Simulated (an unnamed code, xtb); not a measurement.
C4H3F3O: which of two isomers lies lower

We compare I, `C=C(C=O)C(F)(F)F`, a singlet, with II, `O=C/C=C/C(F)(F)F`, a singlet. Both are isolated molecules in the gas phase, relaxed with B3LYP/def2-SVP, each in the lowest conformer that the search found.

Q: Estimate which is lower in electronic energy at CCSD(T)/def2-SVP + ΔMP2/def2-TZVPP, and by roughly how much.

A: Too close to call at this level: CCSD(T)/def2-SVP + ΔMP2/def2-TZVPP gives E(II) − E(I) = −3.90 kJ/mol.

How the difference moves with the method:

```json
{"level": "GFN2-xTB", "geometry": "GFN2-xTB", "E(II) − E(I) (kJ/mol)": "−5.05", "departure from the last row (kJ/mol)": "−1.15", "job, with rough time for the two": "optimisation"}
{"level": "HF/STO-3G", "geometry": "GFN2-xTB", "E(II) − E(I) (kJ/mol)": "−2.82", "departure from the last row (kJ/mol)": "+1.08", "job, with rough time for the two": "single point, 1 s"}
{"level": "r2SCAN-D4/def2-SVP", "geometry": "GFN2-xTB", "E(II) − E(I) (kJ/mol)": "−1.63", "departure from the last row (kJ/mol)": "+2.27", "job, with rough time for the two": "single point, 6.6 s"}
{"level": "B3LYP/def2-SVP", "geometry": "B3LYP/def2-SVP", "E(II) − E(I) (kJ/mol)": "−5.83", "departure from the last row (kJ/mol)": "−1.93", "job, with rough time for the two": "optimisation, 54 s"}
{"level": "HF/def2-SVP", "geometry": "B3LYP/def2-SVP", "E(II) − E(I) (kJ/mol)": "−2.97", "departure from the last row (kJ/mol)": "+0.93", "job, with rough time for the two": "part of the CCSD(T) run"}
{"level": "MP2/def2-SVP", "geometry": "B3LYP/def2-SVP", "E(II) − E(I) (kJ/mol)": "−0.48", "departure from the last row (kJ/mol)": "+3.42", "job, with rough time for the two": "part of the CCSD(T) run"}
{"level": "CCSD(T)/def2-SVP", "geometry": "B3LYP/def2-SVP", "E(II) − E(I) (kJ/mol)": "+0.06", "departure from the last row (kJ/mol)": "+3.96", "job, with rough time for the two": "single point"}
{"level": "CCSD(T)/def2-SVP + ΔMP2/def2-TZVPP", "geometry": "B3LYP/def2-SVP", "E(II) − E(I) (kJ/mol)": "−3.90", "departure from the last row (kJ/mol)": "", "job, with rough time for the two": "single point, 1.8 min"}
```

As drawn, both hold the same kinds of bond in the same numbers.

The largest departure from CCSD(T)/def2-SVP + ΔMP2/def2-TZVPP is that of CCSD(T)/def2-SVP, 3.96 kJ/mol. The last row adds to CCSD(T) the change of the MP2 difference between the two basis sets, here −3.96 kJ/mol.

With thermal terms from frequencies at re-optimised GFN2-xTB minima (ideal gas, soft modes damped towards free rotors, one conformer each, 298.15 K, 1 atm): on the last row, ΔE + ΔZPE = −4.03, ΔH = −3.64, ΔG = −5.69 kJ/mol.

The correlated steps freeze 8 core orbitals. Codes used: unnamed code, xtb 6.7.1; the last row on 2 threads of Intel(R) Xeon(R) Processor @ 2.70GHz on a shared host.
